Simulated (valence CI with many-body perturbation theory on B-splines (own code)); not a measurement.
# Cn L: calculated level list

Computed by valence CI with perturbative core correlation (CI+MBPT): three valence electrons over a frozen Dirac-Fock core [Kr] 4d10 4f14, a basis of 9 s, 9 p, 8 d, 6 f, 3 g, 1 h functions for each j, with the one-electron correlation potential Σ1, the two-electron term Σ2, the three-electron term Σ3, Breit, model QED; selected CI, second order for the rest, scaled by the run's own slope (own B-spline code, finite nucleus).

The last digits are not significant, and no measured levels were compared; by estimate large intervals hold to a few tenths of a per cent, small ones and those within an open d or f shell to about a per cent. The list stops below the first excitations out of the core. The start configuration was taken from a lighter ion of the sequence.

Levels 1 to 5 of 5, with energies above the lowest level, (5s^2 5p1/2) J=1/2. "Leading %" is the weight of the configuration and term that name the level; weights of strongly mixed levels are sums over their largest components and can fall short, so below about 35 % the name and the second component can differ from the true leading terms, or belong to a minority configuration. In the jj column 3d3/2^4 stands for four electrons in 3d with j = 3/2. Lifetimes count E1, E2, E3, M1 and M2 decay at the calculated energies, and are blank where another channel may lead or the interval is too uncertain; long ones can be off by a factor of two.

| No. | Configuration | Term | J | E (Ry) | Leading % | Lifetime | g | Second component | Leading jj |
| --- | --- | --- | --- | --- | --- | --- | --- | --- | --- |
| 1 | 5s²5p | ²P° | 1/2 | 0.000 | 100 |  | 0.658 |  | 5s^2 5p1/2 (100 %) |
| 2 | 5s5p² | ⁴P | 1/2 | 8.317 | 48 | 14.6 ps | 2.054 | 32 % 5s5p² ²S | 5s 5p1/2^2 (100 %) |
| 3 | 5s²5p | ²P° | 3/2 | 20.192 | 100 | 2.44 ns | 1.329 |  | 5s^2 5p3/2 (100 %) |
| 4 | 5s5p² | ⁴P | 3/2 | 27.585 | 88 | 15.2 ps | 1.624 | 10 % 5s5p² ²D | 5s 5p1/2 5p3/2 (100 %) |
| 5 | 5s5p² | ²D | 5/2 | 28.163 | 64 | 33.3 ps | 1.336 | 36 % 5s5p² ⁴P | 5s 5p1/2 5p3/2 (99 %) |

The ionisation energy to 5s² ¹S0 of the next ion comes out as 2356.5 eV. All 5 levels together are meant to be complete up to 28.539 Ry.

Run time: the run behind this took 77 s of wall time on one thread of Arm Neoverse V2. The host was shared, so the time is rough.
